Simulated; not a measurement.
Two isomers of C4H7FSi: A = `CC(F)C1=C[SiH2]1`, B = `C=C=C[SiH](C)F`.

Calculated with an electronic-structure code (gas phase, PBE0-D4/def2-TZVP geometries, no zero-point term in ΔE). CBS: MP2 limit from def2 TZ/QZ plus the TZ coupled-cluster correction, frozen cores. DFT in def2-TZVPP. B3LYP here is the variant with VWN-RPA as its local correlation; programs differ in this. One conformer a species, not always the lowest.

A:

Z-matrix (Å, degrees):
```
C
C 1 1.512
H 1 1.091 2 110.2
H 1 1.092 2 109.9 3 120.0
H 1 1.091 2 110.2 3 -120.4
F 2 1.389 1 108.8 3 57.7
C 2 1.479 1 112.8 3 179.8
H 2 1.097 1 110.3 3 -58.4
C 7 1.333 2 137.6 1 54.0
Si 7 1.810 2 154.2 1 -125.8
H 9 1.084 7 135.8 2 0.4
H 10 1.482 7 121.6 2 -75.9
H 10 1.482 7 121.2 2 75.5
```

B:

```xyz
13

C     0.063    2.275   -0.952
C    -0.365    1.512    0.010
C    -0.770    0.708    0.950
Si   -0.329   -1.093    0.917
C     0.684   -1.528   -0.569
F     0.508   -1.427    2.247
H    -0.522    2.419   -1.854
H     1.009    2.798   -0.871
H    -1.386    1.109    1.754
H    -1.567   -1.911    1.006
H     0.108   -1.373   -1.484
H     1.583   -0.911   -0.626
H     0.985   -2.578   -0.528
```

Question: Which is lower in electronic energy at CCSD(T)/CBS, and by how much? (An estimate is asked.)

Answer: the program gave: B, by 271.8 kJ/mol.

Question: Give E(B) − E(A) in kJ/mol with B2PLYP, CCSD/def2-TZVPP, r2SCAN-D4, B3LYP, ωB97M-V, HF/def2-TZVPP, CCSD(T)/def2-TZVPP. (Estimate.)

Answer: Computed: B2PLYP -277.7, CCSD/def2-TZVPP -270.3, r2SCAN-D4 -271.7, B3LYP -280.7, ωB97M-V -266.8, HF/def2-TZVPP -284.5, CCSD(T)/def2-TZVPP -268.2. None reverses the order clearly.

Largest T1 diagnostic: 0.012.

In def2-TZVPP, CCSD(T) changes the Hartree–Fock value by +16.3 kJ/mol (the triples alone add +2.1 kJ/mol) and MP2 changes it by +15.5 kJ/mol.

Wall-clock times of runs on species here (13 atoms): PBE0-D4/def2-TZVPP single point (2 runs), 3.1 to 3.2 s each; r2SCAN-D4/def2-TZVPP single point (2 runs), 4 to 4.9 s each; wB97M-V/def2-TZVPP single point (2 runs), 11 to 12 s each; PBE0-D4/def2-TZVP relaxation (2 runs), 23 to 73 s each; CCSD(T)/def2-TZVPP single point (2 runs), 8.1 to 12 min each. They ran on 4 threads of Arm Neoverse V2 or Intel Xeon Platinum 8488C. The hosts were shared, and the program was a development build.
